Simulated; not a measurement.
System: SeCl, net charge 1, closed-shell singlet state. SMILES: Cl[Se+]
This singlet is an excited state: like O2, the cation has two π* electrons and a triplet ground state. The values below start from the singlet, not from the ground state.
Geometry: optimised at B3LYP-D3(BJ)/def2-TZVP.

Quantity: vertical electron affinity (to the doublet state of charge +0; a negative value means that the extra electron is unbound and the number depends on the basis; each state is the SCF solution reached for its spin; for the singlet the Hartree-Fock reference is unstable and T1 is 0.028), in eV. Correlated levels leave the core frozen; radicals and triplets are spin-unrestricted; no spin-orbit term is included. The frozen core is the preceding noble-gas configuration, with the filled d and f shells of earlier blocks. Non-relativistic. Anions need diffuse functions: plain sets have none, and the def2-D sets add few, on some elements no p functions. Basis-set limits of correlation are two-point, X^-3; Hartree-Fock from the larger set. [CCSD(T)-MP2]/basis is that difference in the basis named.

```tsv
level	program	vertical electron affinity (eV)
HF/def2-SVPD	unnamed code	10.41
BHLYP/def2-TZVPD	unnamed code	10.51
B2PLYP/def2-TZVPD	unnamed code	10.26
RI-MP2/def2-TZVPPD	unnamed code	10.26
SCS-MP2/def2-TZVPPD	unnamed code	10.17
SCS-MP2/def2-QZVPPD	unnamed code	10.24
CCSD/def2-QZVPPD	unnamed code	10.32
RI-MP2/CBS(def2-TZVPPD,def2-QZVPPD)+[CCSD(T)-MP2]/def2-TZVPPD	unnamed code	10.22
RI-MP2/CBS(def2-TZVPPD,def2-QZVPPD)+[CCSD(T)-MP2]/def2-QZVPPD	unnamed code	10.25
CCSD(T)/CBS(def2-TZVPPD,def2-QZVPPD)	unnamed code	10.28
```
